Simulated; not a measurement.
**Redistribution: HOCN + C4H12Si → SiH3(CN) + C4H10O**

Gas-phase species: HOCN (cyanic acid) `N#CO`, singlet; C4H12Si `CC(C)(C)[SiH3]`, singlet; SiH3(CN), singlet; C4H10O (tert-butanol) `CC(C)(C)O`, singlet. The partners trade OH for SiH3; both sit on C, so the bond types are kept.

Shapes, held fixed at every level: PBE0-D4/def2-TZVP. Flexible molecules stand in one conformer, not always the lowest. Programs: an electronic-structure code. Electronic energies: no zero-point or thermal term.

```json
{"level": "HF/def2-TZVPP", "kind": "Hartree–Fock", "ΔE (kJ/mol)": "-99.2", "less CCSD(T)/CBS estimate": "-12.9"}
{"level": "PBE0-D4/def2-TZVPP", "kind": "global hybrid", "ΔE (kJ/mol)": "-63.1", "less CCSD(T)/CBS estimate": "+23.2"}
{"level": "wB97M-V/def2-TZVPP", "kind": "range-separated hybrid", "ΔE (kJ/mol)": "-78.7", "less CCSD(T)/CBS estimate": "+7.6"}
{"level": "wB97X-V/def2-TZVPP", "kind": "range-separated hybrid", "ΔE (kJ/mol)": "-78.3", "less CCSD(T)/CBS estimate": "+8.0"}
{"level": "B2PLYP/def2-TZVPP", "kind": "double hybrid", "ΔE (kJ/mol)": "-83.6", "less CCSD(T)/CBS estimate": "+2.7"}
{"level": "MP2/def2-SVP", "kind": "perturbation theory", "ΔE (kJ/mol)": "-72.6", "less CCSD(T)/CBS estimate": "+13.7"}
{"level": "CCSD/def2-TZVPP", "kind": "coupled cluster or CI", "ΔE (kJ/mol)": "-86.1", "less CCSD(T)/CBS estimate": "+0.2"}
{"level": "CCSD(T)/CBS estimate", "kind": "coupled cluster or CI", "ΔE (kJ/mol)": "-86.3", "less CCSD(T)/CBS estimate": "0.0"}
```

The highest level, CCSD(T)/CBS estimate, gives ΔE = -86.3 kJ/mol; the levels span -99.2 to -63.1. The column of differences is taken from that level and isn't an error. No measured value is set beside it here. The CBS estimate extrapolates MP2 from def2-TZVPP and def2-QZVPP and adds CCSD(T) − MP2 in the triple-zeta set, cores frozen.

Run times: 30 timed runs behind this (inputs of 4 to 17 atoms) needed 0.4 s to 17 min of wall time each (median 6.3 s), on 2 to 4 threads of various AMD EPYC, Arm Neoverse and Intel Xeon processors, plus one NVIDIA H100 GPU for one of the runs. Among them: PBE0-D4/def2-TZVPP single point (4 runs), 0.65 to 6 s each on 2 to 4 threads; CCSD(T)/def2-TZVPP single point (4 runs), 4.8 s to 17 min each on 2 to 4 threads. Each time covers all that its run computed. The hosts and some GPUs were shared with other jobs. The program was a development build.
